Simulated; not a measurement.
The same redistribution along the group F, Cl, Br.

Program: an electronic-structure code. Geometries: PBE0-D4/def2-TZVP. ΔE: electronic, gas phase. CCSD(T)/CBS adds triple-zeta CCSD(T) − MP2 to the extrapolated MP2 energy (def2 sets, frozen cores). Functionals use def2-TZVPP. For Br, Ge, Mg outer-core shells are correlated without core-valence functions, which leaves a few kJ/mol of doubt a bond. Scalar relativity is left out up to krypton. One conformer a species, not always the lowest.

```tsv
reaction	CCSD(T)/CBS(def2) (eV)
`[OH][Mg][F]` + `O[SiH2]C#[C][GeH3]` → `[F][MgH]` + `O[SiH2]C#[C][GeH2][OH]`	0.97
`[OH][Mg][Cl]` + `O[SiH2]C#[C][GeH3]` → `[MgH][Cl]` + `O[SiH2]C#[C][GeH2][OH]`	1.00
`[OH][Mg][Br]` + `O[SiH2]C#[C][GeH3]` → `[MgH][Br]` + `O[SiH2]C#[C][GeH2][OH]`	?
```

Q: Fill in the missing values. (An estimate is asked.)

A: the program gave: `[OH][Mg][Br]` + `O[SiH2]C#[C][GeH3]` → `[MgH][Br]` + `O[SiH2]C#[C][GeH2][OH]`: +1.00 eV.

Largest T1 diagnostic: 0.012, for `O[SiH2]C#[C][GeH3]`.

Wall times of runs on species here: PBE0-D4/def2-TZVP relaxation (8 runs), 1.7 to 44 s each. They ran on 2 to 4 threads of various AMD EPYC, Arm Neoverse and Intel Xeon processors (where recorded), plus one NVIDIA H100 GPU for one of the runs. Some shared hosts and GPUs; development build.
